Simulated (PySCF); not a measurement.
PySCF input (M06-2X/def2-TZVPD):

```python
from pyscf import gto, scf, dft

mol = gto.M(
    atom='''
    C    -1.21975165   -0.09660467    0.10658521
    Si    0.60074938    0.08457571   -0.13028404
    H    -1.94892057    0.22509842   -0.62754448
    H    -1.64689214   -0.53887639    1.00270837
    H     1.29292919   -1.23491553   -0.11355452
    H     1.21090211    0.94426164    0.92285586
    ''',
    basis='def2-tzvpd',
    charge=0,
    spin=2,
    verbose=4,
)

mf = dft.UKS(mol, xc='m062x').density_fit(auxbasis='def2-universal-jkfit')
mf.grids.level = 4
mf.conv_tol = 1e-9
mf.max_cycle = 100
mf.max_memory = 1500
mf.kernel()
if not mf.converged:
    mf = mf.newton()
    mf.kernel(mf.make_rdm1())
for _ in range(2):
    mo, _, stable, _ = mf.stability(return_status=True)
    if stable:
        break
    mf.kernel(mf.make_rdm1(mo, mf.mo_occ))
mf.analyze()
```

Output:

```
PySCF version 2.14.0

[INPUT] verbose = 4
[INPUT] num. atoms = 6
[INPUT] num. electrons = 24
[INPUT] charge = 0
[INPUT] spin (= nelec alpha-beta = 2S) = 2
[INPUT] symmetry False subgroup None
[INPUT] Mole.unit = angstrom
[INPUT] Symbol           X                Y                Z      unit          X                Y                Z       unit  Magmom
[INPUT]  1 C     -1.219751650000  -0.096604670000   0.106585210000 AA   -2.304996558486  -0.182556368654   0.201416855829 Bohr   0.0
[INPUT]  2 Si     0.600749380000   0.084575710000  -0.130284040000 AA    1.135251797702   0.159824928691  -0.246201154002 Bohr   0.0
[INPUT]  3 H     -1.948920570000   0.225098420000  -0.627544480000 AA   -3.682926115831   0.425374364872  -1.185887198183 Bohr   0.0
[INPUT]  4 H     -1.646892140000  -0.538876390000   1.002708370000 AA   -3.112175101299  -1.018328792094   1.894844202109 Bohr   0.0
[INPUT]  5 H      1.292929190000  -1.234915530000  -0.113554520000 AA    2.443282067556  -2.333652138672  -0.214586943006 Bohr   0.0
[INPUT]  6 H      1.210902110000   0.944261640000   0.922855860000 AA    2.288273351558   1.784395889533   1.743944827850 Bohr   0.0

nuclear repulsion = 49.0226270390728
number of shells = 48
number of NR pGTOs = 165
number of NR cGTOs = 116
basis = def2-tzvpd
ecp = {}

******** <class 'pyscf.df.df_jk.DFUKS'> ********
method = DFUKS
initial guess = minao
damping factor = 0
level_shift factor = 0
DIIS = <class 'pyscf.scf.diis.CDIIS'>
diis_start_cycle = 1
diis_space = 8
diis_damp = 0
SCF conv_tol = 1e-09
SCF conv_tol_grad = None
SCF max_cycles = 100
direct_scf = False
number electrons alpha = 13  beta = 11
XC library pyscf.dft.libxc version 7.1.2
    S. Lehtola, C. Steigemann, M. J. T. Oliveira, and M. A. L. Marques,  SoftwareX 7, 1–5 (2018)
XC functionals = m062x
    Y. Zhao and D. G. Truhlar,  Theor. Chem. Acc. 120, 215 (2008)
    Y. Zhao and D. G. Truhlar,  Theor. Chem. Acc. 120, 215 (2008)
radial grids:
    Treutler-Ahlrichs [JCP 102, 346 (1995); DOI:10.1063/1.469408] (M4) radial grids

becke partition: Becke, JCP 88, 2547 (1988); DOI:10.1063/1.454033
pruning grids: <function nwchem_prune>
grids dens level: 4
symmetrized grids: False
atomic radii adjust function: <function treutler_atomic_radii_adjust>
small_rho_cutoff = 0
Set gradient conv threshold to 3.16228e-05
tot grids = 120360
******** <class 'pyscf.df.df.DF'> ********
auxbasis = def2-universal-jkfit
init E= -329.728510351004
  alpha nocc = 13  HOMO = -0.157671536060114  LUMO = 0.00549717021747633
  beta  nocc = 11  HOMO = -0.382477780680007  LUMO = -0.200776604447647

[...]
  beta  nocc = 11  HOMO = -0.396779405457899  LUMO = -0.0934493263587477
  HOMO = -0.255780265925  LUMO = -0.0934493263587  gap/eV = 4.41725
Extra cycle  E= -329.858787534699  delta_E= -1.83e-11  |g|= 1.51e-06  |ddm|= 9.91e-06
converged SCF energy = -329.858787534699  <S^2> = 2.0061772  2S+1 = 3.0041153
uhf_internal: lowest eigs of H = [0.32183373 0.35705261 0.37525989]
<class 'pyscf.df.df_jk.DFUKS'> wavefunction is stable in the internal stability analysis
**** SCF Summaries ****
Total Energy =                        -329.858787534699331
Nuclear Repulsion Energy =              49.022627039072830
One-electron Energy =                 -551.822628431072076
Two-electron Energy =                  172.941213857299857
Two-electron Coulomb Energy =          200.676504766771075
DFT Exchange-Correlation Energy =      -27.735290909471225
HOMO-LUMO gap [eV] =                     4.417249859520804
**** MO energy ****
                             alpha | beta                alpha | beta
MO #1   energy= -67.0109131018492  | -67.0056379413566  occ= 1 | 1
MO #2   energy= -10.5535460124199  | -10.5472552532002  occ= 1 | 1
MO #3   energy= -5.54941987197167  | -5.54632388109     occ= 1 | 1
MO #4   energy= -3.86577130411894  | -3.85658067104262  occ= 1 | 1
MO #5   energy= -3.85809285537244  | -3.85634822457722  occ= 1 | 1
MO #6   energy= -3.85792206949052  | -3.85204897291031  occ= 1 | 1
MO #7   energy= -0.78478404276451  | -0.735468997771566 occ= 1 | 1
MO #8   energy= -0.589706261842348 | -0.557999935459858 occ= 1 | 1
MO #9   energy= -0.501263087635962 | -0.482266087452718 occ= 1 | 1
MO #10  energy= -0.420927677081812 | -0.397866018435926 occ= 1 | 1
MO #11  energy= -0.418024893326146 | -0.396779405457899 occ= 1 | 1
MO #12  energy= -0.296067206513392 | -0.0934493263587477 occ= 1 | 0
MO #13  energy= -0.255780265924788 | -0.0624956924679942 occ= 1 | 0
MO #14  energy= 0.0264991502708175 | 0.00730261624542905 occ= 0 | 0
MO #15  energy= 0.0401107272940972 | 0.0323030340544153 occ= 0 | 0
MO #16  energy= 0.0724905572094637 | 0.054213100446567  occ= 0 | 0
MO #17  energy= 0.0762412250234995 | 0.0550655928638851 occ= 0 | 0
MO #18  energy= 0.0859077157445685 | 0.0669516900777316 occ= 0 | 0
MO #19  energy= 0.0886914523870394 | 0.0762893331085687 occ= 0 | 0
MO #20  energy= 0.117816119382413  | 0.0943625260224271 occ= 0 | 0
MO #21  energy= 0.118401257202484  | 0.0980645674897492 occ= 0 | 0
MO #22  energy= 0.129635811827814  | 0.11848469836215   occ= 0 | 0
MO #23  energy= 0.156092502511132  | 0.139242434533227  occ= 0 | 0
MO #24  energy= 0.163492890811031  | 0.150008197383187  occ= 0 | 0
MO #25  energy= 0.169968667977426  | 0.153347241404984  occ= 0 | 0
MO #26  energy= 0.173566765432196  | 0.164705345074958  occ= 0 | 0
MO #27  energy= 0.186394615512311  | 0.177772240955028  occ= 0 | 0
MO #28  energy= 0.205756270567133  | 0.187241852126167  occ= 0 | 0
MO #29  energy= 0.220112899844823  | 0.197211781259496  occ= 0 | 0
MO #30  energy= 0.243493169605532  | 0.236447965304596  occ= 0 | 0
MO #31  energy= 0.249400400630739  | 0.238414289801925  occ= 0 | 0
MO #32  energy= 0.262405375099096  | 0.252929134219891  occ= 0 | 0
MO #33  energy= 0.27920843863439   | 0.266073948678506  occ= 0 | 0
MO #34  energy= 0.288668599480952  | 0.280415432841202  occ= 0 | 0
MO #35  energy= 0.312530158297299  | 0.296669169473745  occ= 0 | 0
MO #36  energy= 0.323611831919666  | 0.302004087937027  occ= 0 | 0
MO #37  energy= 0.326367639051868  | 0.308907184377475  occ= 0 | 0
MO #38  energy= 0.337822482319211  | 0.319245402564331  occ= 0 | 0
MO #39  energy= 0.362209248235653  | 0.325895412200342  occ= 0 | 0
MO #40  energy= 0.374372272948133  | 0.340328726190704  occ= 0 | 0
MO #41  energy= 0.387516273186921  | 0.36397655209141   occ= 0 | 0
MO #42  energy= 0.391886932320152  | 0.367845272920289  occ= 0 | 0
MO #43  energy= 0.402852723917554  | 0.378590245778807  occ= 0 | 0
MO #44  energy= 0.427323824721789  | 0.413135898597197  occ= 0 | 0
MO #45  energy= 0.445227626687101  | 0.416066569042053  occ= 0 | 0
MO #46  energy= 0.450867405775705  | 0.426702139658754  occ= 0 | 0
MO #47  energy= 0.459244192124474  | 0.4483557467829    occ= 0 | 0
MO #48  energy= 0.474323985228744  | 0.451837490517915  occ= 0 | 0
MO #49  energy= 0.481368144293151  | 0.467440109509943  occ= 0 | 0
MO #50  energy= 0.513604285783773  | 0.489905916126179  occ= 0 | 0
MO #51  energy= 0.519586714397653  | 0.495653893741448  occ= 0 | 0
MO #52  energy= 0.541890771860643  | 0.519615760180404  occ= 0 | 0
MO #53  energy= 0.595889045213303  | 0.574567730192986  occ= 0 | 0
MO #54  energy= 0.606079484036789  | 0.585664738287127  occ= 0 | 0
MO #55  energy= 0.642169895472104  | 0.627989547706719  occ= 0 | 0
MO #56  energy= 0.724843053047508  | 0.703746294551849  occ= 0 | 0
MO #57  energy= 0.735128143845305  | 0.724213509306424  occ= 0 | 0
MO #58  energy= 0.745668650563996  | 0.738192528090161  occ= 0 | 0
MO #59  energy= 0.749415317385907  | 0.744363715422704  occ= 0 | 0
MO #60  energy= 0.868843254982959  | 0.87024411568494   occ= 0 | 0
MO #61  energy= 0.934423887651782  | 0.944815038926233  occ= 0 | 0
MO #62  energy= 0.97333753196223   | 0.968218075880639  occ= 0 | 0
MO #63  energy= 1.00047886116425   | 1.01030295915171   occ= 0 | 0
MO #64  energy= 1.03291733493209   | 1.0203985939805    occ= 0 | 0
MO #65  energy= 1.05078418371588   | 1.04757925991879   occ= 0 | 0
MO #66  energy= 1.12455640205449   | 1.12722368202166   occ= 0 | 0
MO #67  energy= 1.14212233788256   | 1.13065364865989   occ= 0 | 0
MO #68  energy= 1.1758275387969    | 1.18248163044338   occ= 0 | 0
MO #69  energy= 1.18398087843137   | 1.19329231930365   occ= 0 | 0
MO #70  energy= 1.19147536055887   | 1.20745923237792   occ= 0 | 0
MO #71  energy= 1.24171656855231   | 1.24294678987329   occ= 0 | 0
MO #72  energy= 1.26482487841695   | 1.26194652825377   occ= 0 | 0
MO #73  energy= 1.29290974888846   | 1.28304977137488   occ= 0 | 0
MO #74  energy= 1.31359076938682   | 1.31633583386166   occ= 0 | 0
MO #75  energy= 1.39292518957048   | 1.4055936841293    occ= 0 | 0
MO #76  energy= 1.41866532751139   | 1.43329074124653   occ= 0 | 0
MO #77  energy= 1.46925297234036   | 1.48090867986751   occ= 0 | 0
MO #78  energy= 1.52616472216026   | 1.53839317905799   occ= 0 | 0
MO #79  energy= 1.67302608255877   | 1.6826050044951    occ= 0 | 0
MO #80  energy= 1.70140388973647   | 1.7457111034954    occ= 0 | 0
MO #81  energy= 1.74482334340759   | 1.76478515744875   occ= 0 | 0
MO #82  energy= 1.80828988168401   | 1.81942992786059   occ= 0 | 0
MO #83  energy= 1.88847210855276   | 1.89788054280366   occ= 0 | 0
MO #84  energy= 1.88956802161707   | 1.89956197070028   occ= 0 | 0
MO #85  energy= 1.9293973842781    | 1.94474469809126   occ= 0 | 0
MO #86  energy= 1.98855392338645   | 1.9945830064903    occ= 0 | 0
MO #87  energy= 1.98983568711563   | 1.99492876070314   occ= 0 | 0
MO #88  energy= 2.05940676253972   | 2.0683122522031    occ= 0 | 0
MO #89  energy= 2.09825013325846   | 2.11140073620957   occ= 0 | 0
MO #90  energy= 2.11316711864963   | 2.12276633010787   occ= 0 | 0
MO #91  energy= 2.28291641367858   | 2.29477274166785   occ= 0 | 0
MO #92  energy= 2.39227103928069   | 2.41349021251473   occ= 0 | 0
MO #93  energy= 2.44579954121132   | 2.47364905100809   occ= 0 | 0
MO #94  energy= 2.49580839221776   | 2.5111407647274    occ= 0 | 0
MO #95  energy= 2.53740199299272   | 2.55650347535922   occ= 0 | 0
MO #96  energy= 2.67145650032499   | 2.68331875017256   occ= 0 | 0
MO #97  energy= 2.72798220237449   | 2.76624293283332   occ= 0 | 0
MO #98  energy= 2.82765340320331   | 2.85560950653327   occ= 0 | 0
MO #99  energy= 2.91792138339211   | 2.96648684009978   occ= 0 | 0
MO #100 energy= 2.97456402702223   | 3.04070187933295   occ= 0 | 0
MO #101 energy= 3.07881016790962   | 3.14122240639807   occ= 0 | 0
MO #102 energy= 3.09178525760654   | 3.15234988423991   occ= 0 | 0
MO #103 energy= 3.09650181563212   | 3.17177402143348   occ= 0 | 0
MO #104 energy= 3.19690349970868   | 3.24835113486352   occ= 0 | 0
```
